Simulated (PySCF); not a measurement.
Members of one family of related compounds. Theory: TDDFT PBE0/def2-SVPD, vertical, gas phase, core orbitals frozen in the response in PySCF 2.14.0, density-fitted response routines. Geometries: PBE0-D3(BJ)/def2-SVP; one conformer of each isolated species. Triplets are in the Tamm–Dancoff approximation.

Question: Rank by computed lowest singlet excitation energy, highest first.
A. `FC(F)[C@@H]1BCCCC1`
B. `C=C[C@H]1BCCCC1`
C. `C1CB[C@@H](CC1)CCl`
D. `[SiH3]S[C@@H]1BCCCC1`
E. `ClB(Cl)[C@@H]1BCCCC1`

Answer: A (5.56 eV), C (5.39 eV), E (5.14 eV), B (4.79 eV), D (4.32 eV).

```
              SMILES  S1 (eV)  f (S1)  gap (eV)  α (au)  T1 (eV)  HOMO (eV)  S1 mainly
  FC(F)[C@@H]1BCCCC1     5.56   0.001      7.18    83.5     5.07      -8.36  H→L (97%)
     ClC[C@H]1BCCCC1     5.39   0.000      6.92    97.4     4.91      -8.06  H→L (88%)
ClB(Cl)[C@@H]1BCCCC1     5.14   0.032      6.48   109.4     4.62      -8.14  H→L (95%)
     C=C[C@H]1BCCCC1     4.79   0.006      6.10    96.4     4.11      -7.02  H→L (95%)
[SiH3]S[C@@H]1BCCCC1     4.32   0.003      5.58   119.3     4.05      -6.76  H→L (98%)
```

H and L stand for HOMO and LUMO.

- `FC(F)[C@@H]1BCCCC1`: Löwdin shares by element: HOMO carbon 40% or more, boron 18% (atoms not listed hold the other 42%); LUMO boron 46%, carbon 24% or more, hydrogen 8% or more (atoms not listed hold the other 21%).
- `ClC[C@H]1BCCCC1`: Löwdin shares by element: HOMO chlorine 28%, carbon 26% or more, boron 14% (atoms not listed hold the other 32%); LUMO boron 46%, carbon 24% or more, hydrogen 8% or more (atoms not listed hold the other 22%).
- `ClB(Cl)[C@@H]1BCCCC1`: Löwdin shares by element: HOMO carbon 39% or more, boron 15% or more (atoms not listed hold the other 45%); LUMO boron 46%, carbon 14% or more, chlorine 11% or more (atoms not listed hold the other 29%).
- `C=C[C@H]1BCCCC1`: Löwdin shares by element: HOMO carbon 71% or more, boron 8% (atoms not listed hold the other 21%); LUMO boron 44%, carbon 24% or more, hydrogen 8% or more (atoms not listed hold the other 25%).
- `[SiH3]S[C@@H]1BCCCC1`: Löwdin shares by element: HOMO sulfur 66%, carbon 9% or more, silicon 9%, boron 4%; LUMO boron 37%, carbon 22% or more, silicon 8% (atoms not listed hold the other 33%).

Time and hardware: 5 timed runs behind this (TDDFT PBE0/def2-SVPD; inputs of 19 to 21 atoms) took 2.6 to 16 min of wall time each (median 5.4 min), on one thread of Arm Neoverse N1 or Intel Xeon 6975P-C (where recorded). Some hosts were shared with other jobs, which can slow a run.
